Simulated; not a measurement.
Two members of one family (Series CdMeX), computed with an electronic-structure code in the gas phase; def2 core potentials for Cd, no spin–orbit coupling. The two geometries come from different levels. Binding counts from free atoms in the multiplicity of their measured ground term, without zero-point energy. A dash marks a value that wasn't run or was left out as unsound. The structures are stationary points that may keep the symmetry of their start. Remarks come from the PBE and PBE0 runs and from stability tests at other levels; not every state was tested. HOMO above LUMO (over both spins in singlets and doublets, within one spin in higher multiplets; at PBE or PBE0), or a gap under 0.15 eV within one spin, warns that the state may not be the lowest or that an electron is smeared out.

First: CdMe(CN) (singlet, charge 0, PBE-D4/def2-SVP geometry).

```xyz
7

Cd    0.321   -0.013    0.507
C    -0.802    0.031   -1.266
H    -0.656    0.996   -1.789
H    -1.878   -0.093   -1.038
H    -0.484   -0.790   -1.938
C     1.435   -0.055    2.266
N     2.065   -0.076    3.258
```

```tsv
level	HOMO (eV)	LUMO (eV)	gap (eV)	vertical IE (eV)	vertical triplet (eV)	binding per atom (eV)
PBE-D4/def2-SVP	-7.16	-1.75	5.40	–	–	3.88
PBE-D4/def2-TZVP	-7.29	-1.90	5.40	10.24	5.41	3.86
r2SCAN-D4/def2-TZVP	-7.54	-1.64	5.90	10.30	5.46	3.74
PBE0-D4/def2-SVP	-8.41	-1.04	7.37	–	–	3.77
PBE0-D4/def2-TZVP	-8.49	-1.15	7.34	10.54	5.64	3.75
```

Metal–donor distances: 2 × C 2.08 to 2.10 Å.

Second: CdMe(CCH) (singlet, charge 0, PBE0-D4/def2-SVP geometry).

```xyz
8

Cd   -0.010    0.009   -0.008
C    -1.273    1.414   -0.916
H    -0.742    1.958   -1.711
H    -1.633    2.147   -0.179
H    -2.148    0.918   -1.364
C     1.228   -1.365    0.883
C     1.965   -2.181    1.414
H     2.614   -2.900    1.882
```

What does the change do? Estimate second minus first.


| level | Δ HOMO (eV) | Δ LUMO (eV) | Δ gap (eV) | Δ vertical IE (eV) | Δ vertical triplet (eV) | Δ binding per atom (eV) |
| --- | --- | --- | --- | --- | --- | --- |
| PBE-D4/def2-SVP | 0.78 | 0.54 | -0.24 | – | – | -0.03 |
| PBE-D4/def2-TZVP | 0.81 | 0.59 | -0.22 | -0.71 | -0.48 | -0.03 |
| r2SCAN-D4/def2-TZVP | 0.85 | 0.61 | -0.24 | -0.75 | -0.73 | 0.02 |
| PBE0-D4/def2-SVP | 0.83 | 0.54 | -0.28 | – | – | 0.01 |
| PBE0-D4/def2-TZVP | 0.84 | 0.58 | -0.26 | -0.79 | -0.78 | 0.01 |

Metal–donor distances: 2 × C 2.05 to 2.10 Å. Remarks: gap within one spin near zero at PBE or PBE0 (+1 doublet).

Wall-clock times: PBE-D4/def2-SVP single point (2 runs, 7 to 8 atoms), 0.6 to 0.65 s each; PBE0-D4/def2-SVP single point (2 runs, 7 to 8 atoms), 0.65 to 0.7 s each; PBE-D4/def2-SVP relaxation (7 atoms), 3.6 s; PBE-D4/def2-TZVP single point (6 runs, 7 to 8 atoms), 0.95 to 15 s each; PBE0-D4/def2-SVP relaxation (8 atoms), 8 s; PBE0-D4/def2-TZVP single point (6 runs, 7 to 8 atoms), 1.2 to 48 s each; r2SCAN-D4/def2-TZVP single point (6 runs, 7 to 8 atoms), 1.7 to 30 s each. They ran on 4 threads of AMD EPYC 7B13 or Arm Neoverse V2. Launch command: `dft run in.yaml --threads 4 --pin off --events-out ev --progress --plain --max-ram 3916MiB`. Each time covers all that its run computed. The hosts were shared with other jobs. The program was a development build.
